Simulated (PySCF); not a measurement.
**`C#C[Si@@H](N)P[SiH3]`, C$_{2}$H$_{8}$NPSi$_{2}$**

Cartesian coordinates in Å; atom numbers follow the order of the lines, from 1:
```xyz
14

C    -1.6738    2.1284   -0.3828
C    -1.4212    1.1203    0.2215
Si   -0.9390   -0.3909    1.1848
N    -1.3084   -1.7284    0.1652
P     1.2584   -0.5700    1.6037
Si    2.1793    0.0585   -0.3240
H    -1.9120    3.0024   -0.9189
H    -1.6267   -0.3152    2.4875
H    -2.2556   -1.8620   -0.1482
H    -0.8656   -2.6153    0.3426
H     1.3479    0.6655    2.2109
H     1.5267    1.2107   -0.9484
H     2.1171   -1.0986   -1.2151
H     3.5722    0.3942   -0.0211
```

Computed, not measured: TDDFT PBE0/aug-cc-pVDZ circular dichroism and optical rotation, one conformer, gas phase in PySCF 2.14.0. Geometry: GFN2-xTB.

The molecule is flexible and this is one conformer; a measurement averages over conformers.

(1) Draw the ECD and absorption spectra from the lowest 8 states, each a Gaussian of half-width 0.35 eV at 1/e height.

Results:

(1) 
```
E (eV)  λ (nm)  Δε (L mol⁻¹ cm⁻¹)  ε (L mol⁻¹ cm⁻¹)
  4.98     249              -3.54               259
  5.08     244              -7.26               562
  5.18     239             -12.49              1070
  5.28     235             -17.80              1800
  5.38     230             -20.59              2760
  5.48     226             -18.36              3900
  5.58     222             -10.63              5160
  5.68     218              +0.10              6380
  5.78     214              +9.64              7320
  5.88     211             +14.76              7760
  5.98     207             +15.07              7650
  6.08     204             +12.75              7110
  6.18     201             +10.57              6320
```
Δε uses R in velocity form, ε uses f in length form. Only the states computed contribute, so the short-wavelength end is incomplete.

The PySCF run behind this (14 atoms in its input) took 1.7 min of wall time on one thread of Arm Neoverse V1, with a peak memory of 0.87 GiB. The host was shared with other jobs, which can slow a run.
